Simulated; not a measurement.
Reaction (formal exchange of groups at a Ge–Cl bond): `[CH3][Ge]([OH])([OH])[Cl]` + GeH₄ → `[CH3][Ge]([OH])([OH])[GeH3]` + HCl

Computed with an electronic-structure code on PBE0-D4/def2-TZVP structures; ΔE is electronic, products minus reactants. CCSD(T)/CBS is the MP2 limit (def2-TZVPP, def2-QZVPP) plus CCSD(T) − MP2 in def2-TZVPP, frozen cores. This one scheme is used for every species. For Ge outer-core shells are correlated without core-valence functions, which leaves a few kJ/mol of doubt a bond. Scalar relativity is left out up to krypton. One conformer a species, not always the lowest.

`[CH3][Ge]([OH])([OH])[Cl]`:

Cartesian coordinates in Å:
```
C 0.095 -0.782 -1.307
Ge -0.059 0.099 0.392
O 1.496 -0.004 1.206
O -0.518 1.802 0.281
Cl -1.584 -0.816 1.625
H 0.458 -1.798 -1.156
H 0.803 -0.232 -1.928
H -0.877 -0.810 -1.798
H 1.550 0.563 1.979
H -1.362 1.977 0.707
```

GeH₄:

Z-matrix (Å, degrees):
```
Ge
H 1 1.534
H 1 1.534 2 109.5
H 1 1.534 2 109.5 3 -120.0
H 1 1.534 2 109.5 3 120.0
```

`[CH3][Ge]([OH])([OH])[GeH3]`:

```xyz
13

C     0.981   -1.224    1.271
Ge    0.461    0.137    0.006
O     0.914    1.683    0.776
O     1.487   -0.148   -1.428
Ge   -1.872    0.250   -0.694
H     0.442   -1.094    2.209
H     0.774   -2.215    0.867
H     2.052   -1.130    1.456
H     0.632    2.457    0.286
H     1.275    0.416   -2.174
H    -2.046    1.411   -1.692
H    -2.304   -1.050   -1.389
H    -2.796    0.506    0.507
```

HCl:

```xyz
2

Cl   -0.369    0.512   -0.102
H     0.369   -0.512    0.102
```

| level | ΔE (eV) |
| --- | --- |
| HF/def2-QZVPP | 0.99 |
| MP2/CBS(def2) | 0.73 |

Q: What does CCSD(T)/CBS give? (Best estimate.)

A: The calculation gave: +0.70 eV. The listed levels differ from it by 0.29, 0.03 eV.

Largest T1 diagnostic among the species: 0.012.

In def2-TZVPP, CCSD(T) changes the Hartree–Fock value by −0.28 eV (the triples alone add −0.02 eV) and MP2 changes it by −0.24 eV. From PBE to PBE0 (25 % exact exchange), in def2-TZVPP and without D4, ΔE moves by +0.07 eV.

CCSD(T)/CBS has its own doubt, a few kJ/mol and more with outer-core shells, so smaller differences from it don't rank the levels.

Wall times of runs on species here (2 to 13 atoms): PBE0-D4/def2-TZVPP single point (4 runs), 0.2 to 13 s each on 2 to 4 threads, plus one NVIDIA H100 GPU for one of the runs; PBE0-D4/def2-TZVP vibrational analysis (3 runs), 1.5 s to 3.1 min each on 2 to 4 threads; CCSD(T)/def2-QZVPP single point (2 runs), 0.95 to 33 s each on 2 threads; PBE0-D4/def2-TZVP relaxation (4 runs), 0.65 to 92 s each on 2 to 4 threads, plus one NVIDIA H100 GPU for one of the runs. The processor was AMD EPYC 7R13 (where recorded). Some hosts and some GPUs were shared with other jobs. The program was a development build.
